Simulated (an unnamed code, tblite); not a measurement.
Removing an electron: W(NH)2(CH2SiH3)2 (C2H12N2Si2W). The state is a singlet with charge 0. Geometry: r2SCAN-D4/def2-SVP. The unnamed code, gas phase; energy differences of separate SCF runs; the oxidised species was run as a doublet alone.

Cartesian coordinates in Å:
```
W -0.0733 0.2179 0.0054
N -0.4118 0.8305 1.6228
H -0.7059 1.5474 2.2829
N -0.3581 1.3884 -1.2806
H -0.6334 2.3010 -1.6376
C -1.3779 -1.4164 -0.3288
Si -3.2305 -1.1007 -0.2407
H -1.1372 -1.8198 -1.3331
H -1.1218 -2.1836 0.4303
H -3.6137 -0.6294 1.1239
H -3.6372 -0.0645 -1.2371
H -4.0073 -2.3491 -0.5335
C 1.9811 -0.2932 -0.0503
Si 3.2380 1.0599 0.3090
H 2.1233 -1.1025 0.6949
H 2.1840 -0.7038 -1.0599
H 3.0839 2.1932 -0.6523
H 3.0576 1.5816 1.6969
H 4.6402 0.5431 0.1878
```

In the def2 sets W takes a core potential; there is no spin–orbit coupling. The xTB rows come from tblite.

(1) Estimate orbital energies and vertical ionisation energies at: GFN1-xTB; GFN2-xTB; PBE-D4/def2-TZVP; r2SCANh-D4/def2-TZVP; PBE0-D4/def2-TZVP.

Answers

(1) 
| level | −HOMO (eV) | vertical IE (eV) | −LUMO (eV) | HOMO–LUMO gap (eV) |
| --- | --- | --- | --- | --- |
| GFN1-xTB | 10.94 | 13.25 | 7.43 | 3.51 |
| GFN2-xTB | 9.74 | 12.24 | 7.04 | 2.70 |
| PBE-D4/def2-TZVP | 6.22 | 8.56 | 2.50 | 3.72 |
| r2SCANh-D4/def2-TZVP | 6.91 | 8.81 | 2.06 | 4.84 |
| PBE0-D4/def2-TZVP | 7.42 | 8.95 | 1.69 | 5.72 |

Relaxing the oxidised species (r2SCAN-D4/def2-SVP) changes its energy by -0.13 eV at PBE-D4/def2-TZVP, so the adiabatic ionisation energy to this nearest minimum is 8.43 eV. At PBE0-D4/def2-TZVP it is 8.80 eV.   Raw xTB energy differences between charge states are shifted by several eV; the methods need an empirical correction for them.

Wall times with 19 atoms in the input: PBE-D4/def2-TZVP single point in the unnamed code (3 runs), 5.5 to 12 s each on 4 threads; PBE0-D4/def2-TZVP single point in the unnamed code (2 runs), 9.5 to 35 s each on 4 threads; r2SCANh-D4/def2-TZVP single point in the unnamed code (2 runs), 15 to 47 s each on 4 threads. They ran on Arm Neoverse V1. The hosts were shared with other jobs. The unnamed code was a development build.
